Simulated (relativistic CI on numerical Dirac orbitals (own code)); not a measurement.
Calculated levels, Es XLIX

Computed by Dirac-Coulomb-Breit CI, orbitals from a KLI potential per configuration, QED by a radiative potential, unscaled Slater integrals (own radial code, finite nucleus).

Configuration list (outside the closed core [Ar] 3d10 4p6 4d10): 4s²4f⁵, 4s²4f⁴5s, 4s²4f⁴5p, 4s²4f³5s², 4s4f⁶, 4s²4f³5s5p, 4s²4f³5p², 4s²4f⁴6s. Levels of other configurations are missing.

```
No.  Configuration  Term     J  E (cm⁻¹)   %  Next component (%)  jj configuration (%)
 41         4s²4f⁵   ⁴D°   7/2    410048  24              20 ⁴F°  4f5/2^3 4f7/2^2 (80)
 42         4s²4f⁵   ⁴G°   5/2    411349  39              25 ⁶P°  4f5/2^3 4f7/2^2 (91)
 43         4s²4f⁵   ²H°  11/2    416122  40              20 ⁴I°  4f5/2^3 4f7/2^2 (92)
 44         4s²4f⁵   ²D°   3/2    422281  27              18 ⁴F°  4f5/2^3 4f7/2^2 (94)
 45         4s²4f⁵   ⁴H°   7/2    422470  29              24 ²G°  4f5/2^3 4f7/2^2 (90)
 46         4s²4f⁵   ²H°  11/2    430556  32              24 ⁴H°  4f5/2^3 4f7/2^2 (89)
 47         4s²4f⁵   ⁴F°   9/2    431440  25              23 ²G°  4f5/2^3 4f7/2^2 (84)
 48         4s²4f⁵   ²D°   5/2    435310  34              30 ⁴F°  4f5/2^3 4f7/2^2 (94)
 49         4s²4f⁵   ⁴G°   7/2    435818  30              23 ²F°  4f5/2^3 4f7/2^2 (84)
 50         4s²4f⁵   ²I°  13/2    438554  30              22 ²K°  4f5/2^3 4f7/2^2 (92)
 51         4s²4f⁵   ⁴D°   3/2    465260  34              22 ⁴F°  4f5/2^3 4f7/2^2 (76)
 52         4s²4f⁵   ⁴P°   1/2    465948  52              34 ⁴D°  4f5/2^3 4f7/2^2 (94)
 53         4s²4f⁵   ⁶H°  13/2    469510  30              15 ²I°  4f5/2^2 4f7/2^3 (49)
 54         4s²4f⁵   ⁴G°   9/2    469898  21              21 ²H°  4f5/2^3 4f7/2^2 (78)
 55         4s²4f⁵   ⁴I°  11/2    475684  28              20 ⁶H°  4f5/2^2 4f7/2^3 (71)
 56         4s²4f⁵   ⁶P°   7/2    477001  35              20 ²G°  4f5/2^3 4f7/2^2 (67)
 57         4s²4f⁵   ⁶H°  15/2    477955  37              22 ⁴M°  4f5/2^2 4f7/2^3 (88)
 58         4s²4f⁵   ⁴K°  17/2    487798  52              20 ²L°  4f5/2^3 4f7/2^2 (53)
 59         4s²4f⁵   ⁴G°   5/2    500733  35              32 ⁴F°  4f5/2^2 4f7/2^3 (91)
 60         4s²4f⁵   ²K°  13/2    500821  22              18 ⁴I°  4f5/2^3 4f7/2^2 (53)
 61         4s²4f⁵   ⁴H°  11/2    503682  20              18 ²H°  4f5/2^3 4f7/2^2 (59)
 62         4s²4f⁵   ⁴H°   7/2    503736  31              23 ⁶F°  4f5/2^2 4f7/2^3 (85)
 63         4s²4f⁵   ²G°   9/2    504301  29              18 ²H°  4f5/2^3 4f7/2^2 (58)
 64         4s²4f⁵   ⁴M°  19/2    509964  60              26 ²M°  4f5/2^2 4f7/2^3 (97)
 65         4s²4f⁵   ⁴K°  15/2    511817  43              18 ²K°  4f5/2^2 4f7/2^3 (69)
 66         4s²4f⁵   ⁴G°   9/2    515076  26              19 ⁴H°  4f5/2^2 4f7/2^3 (64)
 67         4s²4f⁵   ⁴K°  17/2    515181  33              19 ⁴M°  4f5/2^2 4f7/2^3 (65)
 68         4s²4f⁵   ⁴M°  21/2    523177  52              48 ²O°  4f5/2^2 4f7/2^3 (95)
 69         4s²4f⁵   ⁴D°   3/2    523959  33              17 ⁶F°  4f5/2^2 4f7/2^3 (76)
 70         4s²4f⁵   ⁴I°   9/2    526306  28              24 ⁴G°  4f5/2^2 4f7/2^3 (83)
```

Energies count from the lowest computed level; ° marks odd parity. Filled j subshells are mostly left out of the jj labels.

The mean weight of the leading LS term, summed over parents, in these 30 levels is 34 %, and that of the leading jj configuration (from the same eigenvectors) 79 %, so jj coupling describes them better and the LS labels are nominal.

At this charge energies of transitions that change n are usually good to better than 1 %, and those within a shell (Δn = 0) to a few per cent.

LS names give the leading component of a level, which can be under half, so a name can repeat, a term be missing and a line seem to break the LS rules.

Run time: the run behind this took 0.99 s on one thread (processor not recorded).
